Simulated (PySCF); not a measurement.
Work out the structure from these simulated measurements.

Formula: C4H4Cl2O2.

- Rotational structure: rotational constants A, B, C: 2.135, 0.937, 0.654 GHz [GFN2-xTB]
- NMR, other nuclei: isotropic shieldings of nuclei other than C and H, by class: -254 (1 O), 221 (1 O), 547 (1 Cl), 778 (1 Cl) ppm [GIAO PBE0/pcSseg-1]
- Polarisability: 85.9 au [CAM-B3LYP/def2-SVPD]
- UV, strongest line: among the 8 lowest singlet transitions: S2 at 4.80 eV (258 nm, f = 0.203) [TDDFT CAM-B3LYP/def2-SVPD]
- 13C NMR: chemical shifts (computed TMS as zero) by class: 168.0 (1 C), 153.7 (1 C), 125.1 (1 C), 60.2 (1 C) ppm [GIAO PBE0/pcSseg-1]
- UV, first state: lowest singlet excitation: 4.65 eV (266 nm, f = 0.000) [TDDFT CAM-B3LYP/def2-SVPD]
- 1H NMR: chemical shifts (computed TMS as zero) by class: 7.31 (1 H), 4.40 (3 H) ppm [GIAO PBE0/pcSseg-1]
- Dipole: 3.16 D [CAM-B3LYP/def2-SVPD]

The electronic properties come from PySCF, for the isolated species, density fitting. Levels stand in brackets. Geometry: GFN2-xTB, one conformer, isolated molecule. NMR classes are plain means over equivalent atoms (diastereotopic ones count apart unless rotation or inversion swaps them), as if these changed places fast.

Question: Propose a structure and show how it fits.

Answer: Numbering: `[CH3:1][O:2]/[C:3](=[CH:4]\[Cl:5])[C:6](=[O:7])[Cl:8]`. Its formula, C4H4Cl2O2, gives 2 degrees of unsaturation: 0 rings and 2 π bonds in the structure found. 4 carbons fall into 4 classes; from least to most shielded: acyl halide carbon [C6] (168.0 ppm), vinylic carbon bearing oxygen [C3] (153.7 ppm), vinylic C–Cl carbon [C4] (125.1 ppm), methoxy carbon [C1] (60.2 ppm). Hydrogen classes from least to most shielded: 1 H on a vinylic C–Cl carbon, C4 (7.31 ppm), 3 H on a methoxy carbon, C1 (4.40 ppm). The other shieldings belong to: -254 ppm, carbonyl oxygen [O7]; 221 ppm, ether oxygen [O2]; 547 ppm, chlorine bonded to C [Cl8]; 778 ppm, vinyl chlorine [Cl5]. S1 is mainly HOMO−1→LUMO (weight 0.86); the largest Löwdin shares of the orbital it empties are 0.50 on the carbonyl oxygen, 0.32 on the chlorine bonded to C and 0.06 on the acyl halide carbon, of the orbital it fills 0.25 on the acyl halide carbon, 0.23 on the carbonyl oxygen, 0.20 on the vinylic C–Cl carbon and 0.12 on the vinylic carbon bearing oxygen. By its constants the optimised geometry is an asymmetric top. Structure: `CO/C(=C\Cl)C(=O)Cl`. Computed isomers that give other values at the same levels: `O=C(Cl)CCC(=O)Cl` (13C chemical shifts (computed TMS as zero) by class: 184.0 (2 C), 44.2 (2 C) ppm); `CO/C(Cl)=C\C(=O)Cl` (13C chemical shifts (computed TMS as zero) by class: 170.0 (1 C), 166.6 (1 C), 105.9 (1 C), 59.1 (1 C) ppm); `CO/C=C(/Cl)C(=O)Cl` (13C chemical shifts (computed TMS as zero) by class: 169.1 (1 C), 167.9 (1 C), 117.8 (1 C), 62.4 (1 C) ppm). The assignments are read from this structure; whether some other isomer fits the data as well wasn't checked.

The values belong to the conformer `[CH3:1][O:2]/[C:3](=[CH:4]\[Cl:5])[C:6](=[O:7])[Cl:8]`: C1–O2–C3–C4 -1°, O2–C3–C6–O7 -1°.

Wall times with 12 atoms in the input: PBE0/pcSseg-1 NMR shielding (4 runs), 21 to 28 s each; TDDFT CAM-B3LYP/def2-SVPD, 51 s. They ran on one thread of Arm Neoverse V1 or Intel Xeon Platinum 8259CL (where recorded). The times give a sense of scale, and aren't a controlled comparison. Some hosts were shared, so the times are rough.
